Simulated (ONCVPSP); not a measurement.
## Building the ONCV potential for nobelium (PBE, scalar-relativistic).

ONCVPSP 4.0.1 input, shortened (lines: element, Z, core and valence counts, functional; n l f; lmax; l rc ep ncon nbas qcut; lloc lpopt rc5 dvloc0; l nproj debl; icmod fcfact rcfact), PBE, scalar-relativistic:

```
  No 102.00   13    3        4      upf
    1    0    2.00
    2    0    2.00
    2    1    6.00
    3    0    2.00
    3    1    6.00
    3    2   10.00
    4    0    2.00
    4    1    6.00
    4    2   10.00
    4    3   14.00
    5    0    2.00
    5    1    6.00
    5    2   10.00
    5    3   14.00
    6    0    2.00
    6    1    6.00
    3
    0    1.20    0.00    4    7    4.50
    1    1.85    0.00    4    8    8.90
    2    1.45    0.30    4    8    6.20
    3    0.85    0.00    4    7   14.80
    4    5    0.55    2.00
    0    2    2.10
    1    2    0.30
    2    2    1.50
    3    2    0.40
    1    0.35    0.00
```

In the s channel the program set the typed energies aside and used -2.913, 0.250 Ha. In the p channel the program set the typed energies aside and used -1.498, 0.250 Ha. In the d channel the program set the typed energies aside and used 0.050, 1.550 Ha. In the f channel the program set the typed energies aside and used -0.769, 0.250 Ha.

Poles of the logarithmic derivatives, all-electron (AE) and pseudo (PS). s: poles at 2.6 (AE) and 2.6 (PS) Ha. p: poles at -0.4 (AE) and -0.4, 3.2 (PS) Ha. d: poles at no energy (AE) and no energy (PS) Ha. f: poles at no energy (AE) and no energy (PS) Ha. Test radii: s 1.22, p 1.88, d 1.47, f 0.86 bohr.

- Cutoffs needed: 105 Ha and 242 Ha (the cutoffs (Ha) at which the residual kinetic energy of the hardest occupied pseudo-wave falls to 1 and 0.1 mHa per electron)
- Ghost test: ghosts flagged at negative energy: s at -1494.0 eV, s at -154.7 eV, p at -1158.5 eV, d at -6038.5 eV, d at -113.2 eV; GHOST(+) flagged for p at 85.5 eV; a true bound ghost makes a file unfit for plane-wave use
- Largest excitation error: -73 meV (all-electron minus pseudo) for 5f14 6s2 6p5 7s2, out of 4 test configurations
- rms error of d²Exc/dni dnj: 4.57 mHa without and 0.68 mHa with the model core

Cost: the ONCVPSP run behind this took 6.2 s of wall time on one thread (processor not recorded).
